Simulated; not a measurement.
Consider the cleavage of the Al–Al bond: `[OH][AlH][AlH2]` + `FBS` → `[OH][AlH][S]BF` + `[AlH3]`.

Gas-phase electronic energies from the program, PBE0-D4/def2-TZVP geometries. CBS: MP2 limit from def2 TZ/QZ plus the TZ coupled-cluster correction, frozen cores. This one scheme is used for every species. DFT in def2-TZVPP. Each species was taken in one conformer, which may not be the lowest. Close contacts that the SMILES don't draw, and that count in the energies: F···Al 2.04 Å in `[OH][AlH][S]BF`.

Question: Is it downhill or uphill in electronic energy at CCSD(T)/CBS, and by how much? (Best estimate.)

Answer: The calculation gave: Downhill: ΔE = -30.2 kcal/mol.

Question: What do these levels give: B97M-V, r2SCANh-D4, ωB97X-V, ωB97M-V, PBE-QIDH, PBE, BLYP, BHLYP, MP2/def2-SVP, CCSD/def2-SVP, HF/def2-QZVPP, HF/CBS(def2)? (Estimate.)

Answer: Computed: B97M-V -31.9, r2SCANh-D4 -30.5, ωB97X-V -29.0, ωB97M-V -32.1, PBE-QIDH -29.5, PBE -24.5, BLYP -24.6, BHLYP -27.8, MP2/def2-SVP -34.2, CCSD/def2-SVP -30.2, HF/def2-QZVPP -26.7, HF/CBS(def2) -26.7 kcal/mol.

Largest T1 diagnostic among the species: 0.014.

From PBE to PBE0 (25 % exact exchange), in def2-TZVPP and without D4, ΔE moves by −1.5 kcal/mol. Leaving LDA and LC-ωPBE aside and taking each functional with its dispersion term where it has one, the values, not all of them listed here, spread over 6.5 kcal/mol, from ωB97M-V to PBE-D4. LDA lies −3.1 kcal/mol from PBE without D4. The D4 term adds −1.8 kcal/mol with B3LYP and −0.9 kcal/mol with PBE0; it sums over pairs of atoms, weighted by their polarisabilities, and B3LYP, whose exchange is more repulsive, gets the larger term.

B3LYP here is the variant with VWN-RPA as its local correlation; programs differ in this.

Wall times of runs on species here (4 to 8 atoms): CCSD(T)/def2-SVP single point (4 runs), 0.15 to 4.8 s each; PBE-D4/def2-TZVPP single point (4 runs), 0.4 to 3.8 s each; wB97X-V/def2-TZVPP single point (4 runs), 1.3 to 12 s each; wB97M-V/def2-TZVPP single point (4 runs), 1.4 to 18 s each; MP2/def2-QZVPP single point (2 runs), 11 to 28 s each; CCSD(T)/def2-QZVPP single point (2 runs), 4.9 s to 3.1 min each. They ran on 2 threads of Arm Neoverse V1 or Arm Neoverse V2 (where recorded). Some hosts were shared, so the times are rough. The program was a development build.
